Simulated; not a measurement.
One start relaxed at several levels (unnamed code in def2-TZVP with def2 ECPs; correlated levels with the program's default frozen cores; r2SCANh unrestricted, CAM-B3LYP unrestricted, MP2 restricted, CCSD(T) restricted): [SrCl]+, multiplicity 1.

```xyz
2

Sr    -0.7119    -0.7036    -0.7003
Cl     0.7119     0.7036     0.7003
```
Charge +1, spin multiplicity 1.

MP2 started from a stationary point reached with r2SCANh/def2-TZVP with def2 ECPs; CCSD(T) started from a stationary point reached with r2SCANh/def2-TZVP with def2 ECPs. Bonds are judged by distance (1.2 times the sum of covalent radii, 1.32 for bridging hydrogen, 1.5 where pieces are held stiffly; atoms across a flat four-ring of two O, N, S or halogen bridges, and doubly bridged s-block atoms, are not joined).

```tsv
level	first stationary point	lowering from it (kcal/mol)	final structure	point group	Cl–Sr bonds (Å)	lowest mode (cm⁻¹)	rough cost (core-s, shared machine)
r2SCANh	minimum	0.0	same bonds	C∞v	2.469	366	30
CAM-B3LYP	minimum	0.0	same bonds	C∞v	2.477	363	20
MP2	minimum	0.0	same bonds	C∞v	2.496	355	20 (from a pre-relaxed start)
CCSD(T)	minimum	0.0	same bonds	C∞v	2.504	351	100 (from a pre-relaxed start)
```

No other multiplicity that converged ends lower. Spin–orbit coupling is left out, which matters for heavy atoms.
r2SCANh, CAM-B3LYP: At the end point <S²> = 0.00.
CCSD(T): Frozen orbitals beyond the core potentials: 5.
